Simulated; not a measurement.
`O=CB[SiH2]F` + `O[SiH3]` → `O=CBO[SiH3]` + `F[SiH3]`  (cleavage of the B–Si bond)

Program: an electronic-structure code. Geometries: PBE0-D4/def2-TZVP. ΔE: electronic, gas phase. CCSD(T)/CBS is the MP2 limit (def2-TZVPP, def2-QZVPP) plus CCSD(T) − MP2 in def2-TZVPP, frozen cores. This one scheme is used for every species. DFT in def2-TZVPP. HSE06 is defined as in plane-wave codes. Each species was taken in one conformer, which may not be the lowest. Close contacts that the SMILES don't draw, and that count in the energies: B···O 1.95 Å in `O=CB[SiH2]F`.

| level | ΔE (kJ/mol) |
| --- | --- |
| HSE06-D4 | -146.8 |
| ωB97X-V | -161.6 |
| PBE | -131.8 |
| PBE0 | -146.0 |
| r2SCANh | -150.1 |
| CCSD/def2-SVP | -193.9 |
| SCS-MP2/def2-TZVPP | -172.6 |
| HF/def2-QZVPP | -197.8 |

Task: What does CCSD(T)/CBS give? (Estimate.)

Result: the program gave: -162.5 kJ/mol. The listed levels differ from it by 15.7, 0.9, 30.7, 16.5, 12.4, -31.4, -10.1, -35.3 kJ/mol.

Largest T1 diagnostic among the species: 0.019.

In def2-TZVPP, CCSD(T) changes the Hartree–Fock value by +32.1 kJ/mol (the triples alone add +5.5 kJ/mol) and MP2 changes it by +30.7 kJ/mol. From BLYP to BHLYP (50 % exact exchange), in def2-TZVPP and without D4, ΔE moves by −27.8 kJ/mol.

CCSD(T)/CBS has its own doubt, a few kJ/mol and more with outer-core shells, so smaller differences from it don't rank the levels.

Wall times of runs on species here (5 to 10 atoms): HSE06-D4/def2-TZVPP single point, 0.7 s on 2 threads; PBE0-D4/def2-TZVP vibrational analysis (4 runs), 7.5 s to 3.3 min each on 2 to 4 threads. The processor was Arm Neoverse V1 (where recorded). Some hosts were shared with other jobs. The program was a development build.
